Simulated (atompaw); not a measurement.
# PBE PAW (atompaw) dataset for hafnium (Hf), scalar-relativistic all-electron reference.

hafnium (Hf), PAW, made with atompaw 4.2.0.5 (PBE, scalar-relativistic). Core [Kr] 4d10 4f14 5s2, reference 5p6 5d2 6s1.5 6p0.5. Waves: 6s (bound): rc 2.95 bohr; 6s channel at 3 Ry: rc 2.95 bohr; 5p (bound): rc 2.15 bohr; 6p (bound): rc 2.95 bohr; 5d (bound): rc 2.95 bohr; 5d channel at 1 Ry: rc 2.95 bohr. Local part: troulliermartins scheme with l = 3 at -0.5 Ry, radius 2.10 bohr. Core correction: smooth core density matched at 2.90 bohr. Augmentation charge: sinc compensation charge, radius 2.20 bohr; PAW radius 2.95 bohr; waves and projectors: custom rrkj gramschmidtortho.

All-electron outer shells of the reference configuration (PBE, scalar-relativistic, ld1.x):

```tsv
shell	level (eV)	outermost node (bohr)	outermost maximum (bohr)
5s	-67.77	0.55	1.01
5p	-36.32	0.60	1.16
4f	-17.58	–	0.45
6s	-5.58	1.37	2.89
5d	-3.30	0.67	1.69
6p	-1.75	1.66	4.00
```

Problem. Is a potential produced?

Solution. No. atompaw 4.2.0.5 stopped with "atompaw: The overlap operator has at least one negative eigenvalue!": the overlap operator built from these waves and projectors is not positive definite.

Cost: the atompaw run behind this lasted 11 s of wall time on one thread (processor not recorded).
